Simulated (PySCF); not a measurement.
Compound: C2H5F3OSi.
SMILES: `C(F)(F)CO[SiH2]F`

Level of theory: TDDFT CAM-B3LYP/def2-SVPD, vertical, gas phase, core orbitals frozen in the response (PySCF 2.14.0, density-fitted response routines). The structure is a single GFN2-xTB conformer in the gas phase; no vibrational or solvent corrections. Torsions of this conformer, `[F:1][SiH2:2][O:3][CH2:4][CH:5]([F:6])[F:7]`: F1–Si2–O3–C4 60°, Si2–O3–C4–C5 167°, O3–C4–C5–F6 159°.

Computed states:

| state | E (eV) | f |
| --- | --- | --- |
| S1 | 8.24 | 0.016 |
| S2 | 8.36 | 0.014 |
| S3 | 8.74 | 0.011 |
| S4 | 8.95 | 0.056 |
| S5 | 9.26 | 0.015 |
| S6 | 9.38 | 0.0041 |
| S7 | 9.45 | 0.030 |
| S8 | 9.49 | 0.0013 |

Broadening: Gaussians 0.5 eV wide at half height, area fixed by f = 4.319×10⁻⁹ ∫ε dν̃. The width is an assumption, not a result. The curve ends short of the highest state used, and states not computed would add to its high-energy end.

(1) What does the envelope look like, and where are its maxima?

(2) Coming from long wavelengths, where does ε first pass 100 L mol⁻¹ cm⁻¹?

## Answers

(1) 
```tsv
λ (nm)	ε (L mol⁻¹ cm⁻¹)
139.5	3616
140.6	3224
141.7	2732
142.8	2260
144.0	1877
145.1	1686
146.2	1630
147.4	1652
148.5	1674
149.6	1641
150.8	1511
151.9	1315
153.0	1073
154.1	821
155.3	571
156.4	384
157.5	243
158.7	139
159.8	78
160.9	42
162.1	20
163.2	10
164.3	4
165.5	2
```

Maxima: 149 nm (8.35 eV), ε about 1700, made up of S1 (46%) and S2 (44%) (hardly more than a shoulder) (ε in L mol⁻¹ cm⁻¹; maxima over ε = 5, shares over 10%). At its high-energy end, 8.89 eV, the curve is still rising (ε about 3600, from S3 and S4).

(2) At about 159 nm (7.78 eV), 0.46 eV below S1.

Without π bonds the low states are Rydberg-like; a valence basis with one diffuse set may place them up to an eV too high.

Time and hardware: the TDDFT CAM-B3LYP/def2-SVPD run behind this (12 atoms in its input) took 72 s (wall time) on one thread of Arm Neoverse N1, with a peak memory of 0.85 GiB. The host was shared with other jobs.
